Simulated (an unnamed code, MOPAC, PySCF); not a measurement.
Constitutional and geometric isomers with formula H4B2Si. Isolated molecules, 0 K electronic values unless said otherwise. One relaxed conformer stands for each flexible species; it need not be the lowest. Strings in code marks are SMILES.

Quantity: vertical ionisation energy (energy after one electron is removed minus that of the parent at the parent's geometry), in eV. The restricted reference of `[H]/B=[SiH]\B` and `BB=[SiH2]` is unstable towards unrestricted orbitals.

Level 1: frozen-core MP2/cc-pVQZ // B3LYP-D3(BJ)/def2-TZVP (unnamed code)
Level 2: PBE/6-31G* // B3LYP-D3(BJ)/def2-TZVP (PySCF)
Level 3: minus the HOMO energy of AM1 // B3LYP-D3(BJ)/def2-TZVP (MOPAC)
Level 4: minus the HOMO energy of PM3 // B3LYP-D3(BJ)/def2-TZVP (MOPAC)

```tsv
species	level 2	level 3	level 4
`B1B[SiH2]1`	9.05	8.48	9.53
`[H]/B=[SiH]\B`	8.30	8.29	8.59
`BB=[SiH2]`	8.26	8.08	8.63
```

Question: What does level 1 give for each?

Answer: 
- `B1B[SiH2]1`: 9.20
- `[H]/B=[SiH]\B`: 8.29
- `BB=[SiH2]`: 8.30
